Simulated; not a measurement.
`C#C[O][AlH][CH3]` + dimethyl ether → `CO[CH2][AlH][CH3]` + `C#CO`  (formal exchange of groups at the Al–O bond)

Computed with an electronic-structure code on PBE0-D4/def2-TZVP structures; ΔE is electronic, products minus reactants. CBS: MP2 limit from def2 TZ/QZ plus the TZ coupled-cluster correction, frozen cores. This one scheme is used for every species. Functionals use def2-TZVPP. B3LYP here is the variant with VWN-RPA as its local correlation; programs differ in this. HSE06 is defined as in plane-wave codes. Each species was taken in one conformer, which may not be the lowest.

```csv
level,ΔE (kJ/mol),difference from CCSD(T)/CBS
PBE-D4,175.2,-12.9
revPBE-D4,174.3,-13.8
r2SCAN-D4,189.0,0.9
B3LYP-D4,190.3,2.2
HSE06-D4,180.4,-7.7
HSE06,182.5,-5.6
BHLYP,200.9,12.8
CAM-B3LYP,195.2,7.1
HF/def2-QZVPP,211.5,23.4
HF/CBS(def2),211.7,23.6
CCSD(T)/CBS,188.1,0
```

Largest T1 diagnostic among the species: 0.013.

The D4 term adds −3.8 kJ/mol with B3LYP and −2.2 kJ/mol with PBE0; it sums over pairs of atoms, weighted by their polarisabilities, and B3LYP, whose exchange is more repulsive, gets the larger term. From PBE to PBE0 (25 % exact exchange), in def2-TZVPP and without D4, ΔE moves by +5.2 kJ/mol. Leaving LDA and LC-ωPBE aside and taking each functional with its dispersion term where it has one, the values, not all of them listed here, spread over 23.4 kJ/mol, from revPBE-D4 to BHLYP-D4. LDA lies −4.4 kJ/mol from PBE without D4.

CCSD(T)/CBS has its own doubt, a few kJ/mol and more with outer-core shells, so smaller differences from it don't rank the levels.

Wall times of runs on species here (5 to 14 atoms): revPBE-D4/def2-TZVPP single point (4 runs), 0.4 to 2.9 s each; BHLYP-D4/def2-TZVPP single point (4 runs), 0.55 to 4.5 s each; PBE0-D4/def2-TZVP relaxation (4 runs), 3.5 to 43 s each; CCSD(T)/def2-TZVPP single point (4 runs), 2.7 s to 9.4 min each. They ran on 2 to 4 threads of Arm Neoverse V1 or Arm Neoverse V2 (where recorded). Some hosts were shared with other jobs. The program was a development build.
